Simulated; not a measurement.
Reaction (redistribution): `[F][Zn][CH2]Cl` + `CB(C)[SiH3]` → `Cl[CH2][ZnH]` + `CB(C)[SiH2]F`

Gas-phase electronic energies from the program, PBE0-D4/def2-TZVP geometries. CCSD(T)/CBS is the MP2 limit (def2-TZVPP, def2-QZVPP) plus CCSD(T) − MP2 in def2-TZVPP, frozen cores. DFT in def2-TZVPP. B3LYP here is the variant with VWN-RPA as its local correlation; programs differ in this. HSE06 is defined as in plane-wave codes. Scalar relativity is left out up to krypton. One conformer a species, not always the lowest.

| level | ΔE (kJ/mol) | difference from CCSD(T)/CBS |
| --- | --- | --- |
| LDA (SPW92) | -45.4 | -3.7 |
| PBE-D4 | -39.2 | 2.5 |
| revPBE-D4 | -38.5 | 3.2 |
| r2SCAN-D4 | -45.8 | -4.1 |
| B97M-V | -52.1 | -10.4 |
| PBE0-D4 | -44.7 | -3.0 |
| B3LYP-D4 | -47.6 | -5.9 |
| r2SCANh-D4 | -47.4 | -5.7 |
| r2SCAN0-D4 | -49.4 | -7.7 |
| HSE06-D4 | -44.4 | -2.7 |
| BHLYP-D4 | -52.8 | -11.1 |
| CAM-B3LYP-D4 | -49.6 | -7.9 |
| ωB97X-V | -45.2 | -3.5 |
| ωB97M-V | -51.0 | -9.3 |
| B2PLYP | -46.2 | -4.5 |
| PBE-QIDH | -46.4 | -4.7 |
| PBE | -38.4 | 3.3 |
| revPBE | -36.4 | 5.3 |
| BLYP | -40.8 | 0.9 |
| r2SCAN | -45.6 | -3.9 |
| PBE0 | -44.1 | -2.4 |
| B3LYP | -46.4 | -4.7 |
| r2SCANh | -47.3 | -5.6 |
| r2SCAN0 | -49.2 | -7.5 |
| HSE06 | -43.8 | -2.1 |
| BHLYP | -51.9 | -10.2 |
| LC-ωPBE | -42.5 | -0.8 |
| RPA@PBE/def2-TZVPP | -47.2 | -5.5 |
| HF/def2-SVP | -41.9 | -0.2 |
| CCSD/def2-SVP | -31.0 | 10.7 |
| CCSD(T)/def2-SVP | -31.6 | 10.1 |
| HF/def2-TZVPP | -54.1 | -12.4 |
| MP2/def2-TZVPP | -47.2 | -5.5 |
| CCSD/def2-TZVPP | -47.6 | -5.9 |
| CCSD(T)/def2-TZVPP | -46.7 | -5.0 |
| HF/def2-QZVPP | -50.2 | -8.5 |
| MP2/def2-QZVPP | -43.0 | -1.3 |
| SCS-MP2/def2-QZVPP | -43.3 | -1.6 |
| HF/CBS(def2) | -49.7 | -8.0 |
| CCSD/CBS(def2) | -42.6 | -0.9 |
| CCSD(T)/CBS | -41.7 | 0 |

Largest T1 diagnostic among the species: 0.015.

At CCSD(T), def2-SVP lies +10.1 kJ/mol from the extrapolated value and def2-TZVPP −5.0 kJ/mol. From r2SCAN to r2SCAN0 (25 % exact exchange), in def2-TZVPP and without D4, ΔE moves by −3.5 kJ/mol.

CCSD(T)/CBS has its own doubt, a few kJ/mol, so smaller differences from it don't rank the levels.

Wall-clock times of runs on species here (6 to 13 atoms): revPBE-D4/def2-TZVPP single point (4 runs), 1.5 to 1.8 s each on 2 to 4 threads; PBE0-D4/def2-TZVPP single point (4 runs), 2.2 to 2.5 s each on 2 to 4 threads; r2SCAN-D4/def2-TZVPP single point (4 runs), 3.2 to 4.6 s each on 2 to 4 threads; r2SCAN0-D4/def2-TZVPP single point (4 runs), 3.5 to 4.5 s each on 2 to 4 threads; MP2/def2-QZVPP single point (2 runs), 18 to 19 s each on 4 threads; CCSD(T)/def2-TZVPP single point (2 runs), 86 s to 2 min each on 4 threads. They ran on various Arm Neoverse and Intel Xeon processors. The hosts were shared, and the program was a development build.
